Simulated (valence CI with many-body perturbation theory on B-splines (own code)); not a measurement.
**Valence orbitals of Lr⁷²⁺**

Calculated by valence CI with perturbative core correlation (CI+MBPT): three valence electrons over a frozen Dirac-Fock core [Ar] 3d10, a basis of 11 s, 11 p, 9 d, 7 f, 5 g, 2 h, 1 i functions for each j, with the one-electron correlation potential Σ1 (screened to all orders), the two-electron term Σ2, the three-electron term Σ3, Breit, model QED; selected single and double excitations, second order for the rest (own B-spline code, finite nucleus).

The last digits are not significant, and no measured levels were compared; by estimate large intervals hold to a few tenths of a per cent, small ones and those within an open d or f shell to about a per cent.

These are the spectroscopic orbitals of the CI (the correlating ones are not listed), shaped by the core and the other valence electrons. h is the expectation value of the core's Dirac-Fock operator, without the valence repulsion; Σ1 is computed up to l = 3 at one energy for each symmetry, that of its lowest orbital but kept below the first core excitation, so for empty shells it is not the orbital's own correlation shift; Breit and QED include the response of the core.

```
Orbital  h (hartree)  Σ1 (cm⁻¹)  Breit (cm⁻¹)  QED (cm⁻¹)  ⟨r⟩ (bohr)
  4s1/2      -235.25     -18519         62901       46941      0.2409
  5s1/2      -141.55      -6793         28260       21906      0.4012
  6s1/2      -94.478      -3329         14809       11836      0.6033
  7s1/2      -67.506      -1908          8838        7126      0.8461
  4p1/2      -228.59     -20572         98235        8912      0.2352
  5p1/2      -138.28      -7588         44632        4169      0.3986
  6p1/2      -92.656      -3769         23440        2283      0.6028
  7p1/2      -66.391      -2174         14095        1384      0.8479
  4p3/2      -206.24     -14922         45793        9857      0.2626
  5p3/2      -127.61      -6123         21563        4748      0.4334
  6p3/2      -86.744      -3184         13779        2652      0.6451
  7p3/2      -62.778      -1884          8424        1630      0.8977
  4d3/2      -196.88     -18469         41731       -1170      0.2483
  5d3/2      -123.07      -7297         19913        -466      0.4231
  6d3/2      -84.208      -3751         11050        -234      0.6385
  4d5/2      -192.54     -16404         27006         814      0.2552
  5d5/2      -120.93      -6459         12328         486      0.4316
  6d5/2       -82.99      -3322          6904         299      0.6487
  4f5/2      -182.98     -17201         19893       -1444      0.2263
  5f5/2      -116.62      -5717          8415        -687      0.4071
  4f7/2      -181.59     -15637          9826        -469      0.2293
  5f7/2      -115.86      -5242          4248        -191      0.4108
  5g7/2      -113.47                     1242        -208      0.3679
  5g9/2      -113.12                      257        27.0      0.3698
```

Among the shells of the start configuration 4s2 4p1, Σ1 is largest in size for 4p1/2, where it is 0.041 % of h.

Lowest root of each symmetry, sizes in configuration state functions:

```tsv
J	Parity	Roots	Reference	Variational	Second order	Change by selected CI (cm⁻¹)	Change by second order (cm⁻¹)
1/2	even	8	44	7511	6068	-5873	0
3/2	even	12	71	12846	11258	-4029	-1
5/2	even	13	76	16433	17331	-4820	-1
7/2	even	7	59	15060	10984	-7838	-3
9/2	even	3	41	11028	17002	-8400	-3
11/2	even	1	18	5201	7874	-5273	-3
1/2	odd	7	47	6431	5410	-5964	0
3/2	odd	11	78	11122	9780	-5328	0
5/2	odd	11	82	13269	16761	-5405	-1
7/2	odd	7	72	12910	17866	-5469	-2
9/2	odd	2	50	8817	14140	-3204	-4
```

Timing: the calculation behind this needed 1.9 min on one thread of Arm Neoverse V1. The host was shared with other jobs, which can slow a run.
